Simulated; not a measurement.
Species: C3H2O3, charge 0, singlet. C3H2O3 (1,3-dioxol-2-one, SMILES c1coc(o1)=O).
B3LYP-D3(BJ)/def2-TZVP minimum from the program:
```xyz
8

O      1.9459    -0.0062     0.3247
C      0.7774    -0.0025     0.1297
O      0.0317     1.0642    -0.2984
C     -1.2802     0.6419    -0.3957
C     -1.3433    -0.6335    -0.0422
O     -0.0735    -1.0641     0.2915
H     -2.0112     1.3573    -0.7212
H     -2.1448    -1.3441     0.0276
```

Total energies in hartree. UHF or UKS for unpaired electrons; spin-orbit terms are left out. Correlated methods leave the cores frozen. No relativity. For partners of very few electrons the exact lower level stands in for a higher one.

```csv
species,HF/cc-pVTZ,CCSD(T)/cc-pVTZ,HF/cc-pVQZ,CCSD(T)/cc-pVQZ,CCSD(T)/cc-pVDZ,CCSDT(Q)/cc-pVDZ
"1: C3H2O3 (1,3-dioxol-2-one, SMILES c1oc(oc1)=O)",-339.46388,-340.67181,-339.48862,-340.77516,-340.33496,-340.33879
2: O (triplet),-74.81176,-74.97396,-74.81729,-74.99357,-74.90995,-74.91013
3: C (triplet),-37.69157,-37.78076,-37.69331,-37.78654,-37.76038,-37.76071
4: H (doublet),-0.49981,-0.49981,-0.49995,-0.49995,-0.49928,-0.49928
```

**Question.** Work out the enthalpy of formation at 298 K (by atomisation, with harmonic B3LYP-D3(BJ) thermal terms and the atoms' measured values of the G2/97 table; no spin-orbit terms) in kJ/mol: take Hartree-Fock from cc-pVQZ, extrapolate the CCSD(T) correlation energy as X^-3 (X = 3, 4), and add CCSDT(Q) - CCSD(T) in cc-pVDZ. The further terms named in the bracket sum to +1.30561 hartree. 1 hartree = 2625.5 kJ/mol.

**Answer.** 
Species 1: correlation (64·(-1.28654) - 27·(-1.20793))/37 = -1.34390; step -0.00383; E1 = -339.48862 + (-1.34390) + (-0.00383) = -340.83635
Species 2: correlation (64·(-0.17628) - 27·(-0.16220))/37 = -0.18655; step -0.00018; E2 = -74.81729 + (-0.18655) + (-0.00018) = -75.00402
Species 3: correlation (64·(-0.09323) - 27·(-0.08919))/37 = -0.09618; step -0.00033; E3 = -37.69331 + (-0.09618) + (-0.00033) = -37.78982
Species 4: correlation (64·(0.00000) - 27·(0.00000))/37 = 0.00000; step +0.00000; E4 = -0.49995 + (0.00000) + (+0.00000) = -0.49995
+1·E1 -3·E2 -3·E3 -2·E4 +1.30561 = -0.14932 hartree = -392.0 kJ/mol. Measured: -100.0 kcal/mol, -418.6 kJ/mol (CRC Handbook, as tabulated in the package chemicals); atomic spin-orbit terms, which the calculations lack, would raise the computed values. The composite differs from it by +26.6 kJ/mol; core, relativistic and spin-orbit terms are not in it. So large a gap may also come from a fault of the table, which was not checked at its source.
